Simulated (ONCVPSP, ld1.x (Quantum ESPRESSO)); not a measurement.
# Hardness and transferability of assorted potentials

Generated with ld1.x 7.5 (TM, RRKJ, ultrasoft, PAW), atompaw 4.2 or ONCVPSP 4.0.1. The cutoff is in Ry: for ld1.x and atompaw files where the sum of valence levels is converged to 10 mRy in a Bessel basis, for ONCV files where the hardest occupied wave has 1 mHa per electron of residual kinetic energy. The error is the largest all-electron minus pseudo excitation energy over each file’s own test configurations (ionisations up to +4, promotions, holes and added fractions of an electron), all of which were solved. The labels leave out finer settings (local radius, basis sizes, second energies), which also bear on the numbers. Spin-polarised tests are not counted. The rows are a selection from randomly drawn settings: files with unsolved tests, undetermined cutoffs or missed reference levels are left out.

A true bound ghost makes a file unfit for plane-wave use even where its test errors are small: the radial tests pick states by their node count and pass the ghost by.

```csv
element,potential,cutoff (Ry),largest error (meV),bound ghosts
F,"ONCV, PW91, scalar-relativistic, rc 0.65/1.30 (sp), local smoothed, core correction yes, reference 2s2 2p5, qcut 12.4/10.8, projectors 2/2",118,+626,none
Mn,"ONCV, PBEsol, scalar-relativistic, rc 0.85/1.10/1.25/1.00 (spdf), local smoothed, core correction yes, reference 3s2 3p6 3d4, qcut 9.6/13.4/14.9/11.9, projectors 1/2/1/1",141,+150,none
Co,"ONCV, LDA (Perdew-Wang 92), fully relativistic, rc 1.25/0.95/1.30 (spd), local smoothed, core correction no, reference 3s2 3p6 3d7 4s2, qcut 12.2/16.2/13.4, projectors 2/2/1",134,-7.0,none
Ir,"ONCV, BLYP, scalar-relativistic, rc 2.58/2.30/2.45/0.95 (spdf), local smoothed, core correction no, reference 4f14 5d7.5 6s1.5, qcut 2.8/3.6/6.6/18.4, projectors 2/2/2/2",291,+85,"s, p"
Au,"ultrasoft, LDA (PZ), scalar-relativistic, rc 2.25/2.65/1.70 (spd), local smoothed, core correction no, reference 5d9 6s0 6p0",40,-160,none
U,"ONCV, PBEsol, fully relativistic, rc 2.20/2.50/4.00/2.05 (spdf), local smoothed, core correction yes, reference 5f3 6s2 6p6 6d2 7s1, qcut 5.2/5.7/4.2/7.8, projectors 2/1/2/2",51,+79,none
```

(1) Fill in the row for Ti: ONCV, PBE, scalar-relativistic, rc 1.20/1.65/1.25/1.50 (spdf), local smoothed, core correction yes, reference 3s2 3p6 3d2, qcut 9.1/8.8/7.8/7.2, projectors 2/1/2/1.

(2) Fill in the row for Ba: ONCV, PBE, scalar-relativistic, rc 2.45/2.55/2.45 (spd), local smoothed, core correction yes, reference 5s2 5p6 6s2, qcut 5.7/6.8/3.6, projectors 2/2/2.

## Answers

(1) cutoff 420 Ry, largest error +30 meV, bound ghosts: none.

(2) cutoff 22 Ry, largest error -18 meV, bound ghosts: none.

Timing: 8 timed runs behind this needed 3.4 to 8.6 s of wall time each (median 4.5 s), on one thread (processor not recorded).
